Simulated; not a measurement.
All-electron atom: Fr2.25+ in [Xe] 4f14 5d10 6p(up 2.5, down 2.5) 6s(up 1, down 0.75) (fractional occupations, a model configuration). Calculated with a radial shooting solver on a logarithmic mesh with Libxc functionals: scalar-relativistic Kohn-Sham, SCAN, spin-polarised, spherical densities, finite nucleus; meta-GGA in the generalised Kohn-Sham scheme; Fermi nuclear charge, rms radius 5.6951 fm.

Local quantities along the radius. ELF = 1/(1 + alpha^2) is the electron localisation function; alpha = (tau - tau_W)/tau_unif compares the Pauli kinetic energy density with that of the uniform gas (summed over spins). tau is taken from the large components.

```
   r/bohr * ELF (the largest magnitude, 0.999, reaches the edge; | marks zero)
 0.001639 |                                                      *
 0.002203 |                                                      *
 0.002962 |                                                      *
 0.003982 |                                                      *
 0.005397 |                                                      *
 0.007256 |                                                     *
 0.009756 |                                                 *
  0.01312 |                                     *
  0.01763 |                     *
  0.02371 |                   *
  0.03188 |                               *
   0.0432 |                                        *
  0.05808 |                                 *
  0.07809 |                   *
    0.105 |                            *
   0.1412 |                                      *
   0.1898 |                     *
   0.2552 |                      *
   0.3458 |                                       *
   0.4649 |                           *
   0.6251 |                  *
   0.8404 |                                    *
     1.13 |                          *
    1.519 |                    *
    2.042 |                                    *
    2.768 |                                   *
    3.721 |           *
    5.003 |*
    6.727 *
```

On this mesh the ELF has minima near r = 0.021, 0.078, 0.22, 0.54, 1.3 bohr, which separate the shells, and maxima near 0.043 (0.74), 0.14 (0.71), 0.35 (0.72), 0.84 (0.67), 2.4 (0.72).

Self-consistent cycle (total energy in hartree, residual of the potential): 1: -24230.64978, 2e+01; 2: -24246.25476, 8e+00; 3: -24250.48445, 1e+00; 4: -24250.68892, 3e-01; 5: -24250.72818, 6e-02; 6: -24250.74271, 1e-02; 7: -24250.74520, 7e-03; 8: -24250.74501, 4e-03; 9: -24250.74513, 2e-03; 10: -24250.74510, 8e-04; 11: -24250.74512, 3e-04; 12: -24250.74512, 2e-04; 13: -24250.74511, 9e-05; 14: -24250.74512, 5e-05; 15: -24250.74511, 2e-05; 16: -24250.74511, 7e-06.

Timing: the calculation behind this took 0.46 s of wall time on one thread of Arm Neoverse N1. The host was shared with other jobs, which can slow a run.
